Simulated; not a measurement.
Results of a calculation; reference values are marked as such.
No XXXI, 72 electrons, occupied as [Xe] 4f14 5d4.

Code: a radial shooting solver on a logarithmic mesh with Libxc functionals. Model: scalar-relativistic Kohn-Sham, PBEsol, spin-polarised, spherical densities, finite nucleus; open shells are filled with parallel spins first (spin-orbit coupling, left out, can overturn this in heavy ions); Fermi nuclear charge, rms radius 5.9 fm (estimated from 0.836 A^(1/3) + 0.57 fm).

Energy parts (eV):
total: -983826.47
kinetic: 1218018.37
electron-nucleus: -2482094.49
Hartree: 294584.65
exchange-correlation: -14335.01

Orbitals (lengths in bohr, moments of r in powers of bohr; r(max) is where P^2 peaks):
| orbital | occ. | eigenvalue (eV) | r(max) |
|---|---|---|---|
| 1s up | 1 | -150773.2 | 0.006636 |
| 1s down | 1 | -150773.1 | 0.006636 |
| 2s up | 1 | -30086.83 | 0.04085 |
| 2s down | 1 | -30085.34 | 0.04085 |
| 2p up | 3 | -24136.02 | 0.03613 |
| 2p down | 3 | -24134.67 | 0.03613 |
| 3s up | 1 | -8479.027 | 0.1166 |
| 3s down | 1 | -8478.283 | 0.1166 |
| 3p up | 3 | -6863.600 | 0.1221 |
| 3p down | 3 | -6862.812 | 0.1221 |
| 3d up | 5 | -5682.582 | 0.1003 |
| 3d down | 5 | -5681.398 | 0.1003 |
| 4s up | 1 | -2895.573 | 0.2577 |
| 4s down | 1 | -2894.186 | 0.2578 |
| 4p up | 3 | -2366.291 | 0.2804 |
| 4p down | 3 | -2364.970 | 0.2805 |
| 4d up | 5 | -1914.085 | 0.2822 |
| 4d down | 5 | -1912.511 | 0.2823 |
| 4f up | 7 | -1466.271 | 0.2393 |
| 4f down | 7 | -1464.667 | 0.2393 |
| 5s up | 1 | -1272.663 | 0.5126 |
| 5s down | 1 | -1266.313 | 0.5115 |
| 5p up | 3 | -1085.577 | 0.5673 |
| 5p down | 3 | -1078.244 | 0.5661 |
| 5d up | 4 | -909.5575 | 0.6108 |
| 5d down | 0 | -901.9456 | 0.6096 |

The highest occupied level is 5d up at -909.56 eV. The spin density at the nucleus is -228.1 e/bohr^3 (1s -8.5, 2s -59.6, 3s 9.7, 4s 40.6, 5s -210.3). The density falls to 0.001 e/bohr^3 at r = 1.44 bohr. Spin moment in Bohr magnetons: 4. For comparison, the ionisation energy in NIST's Atomic Spectra Database is 934 eV (theoretical). In exact Kohn-Sham theory the highest level is minus the ionisation energy, but local and semilocal functionals leave it too shallow, through self-interaction and a potential that decays too fast; potentials with the right tail come closer. Summed over all electrons, <r^2> = 8.081 bohr^2, which gives a Langevin (diamagnetic) susceptibility term of -6.4 x 10^-6 cm^3/mol. The electron density at the nucleus is 1.634e+07 e/bohr^3 (large components only).

Run time: the run behind this took 0.29 s (wall time) on one thread (processor not recorded).
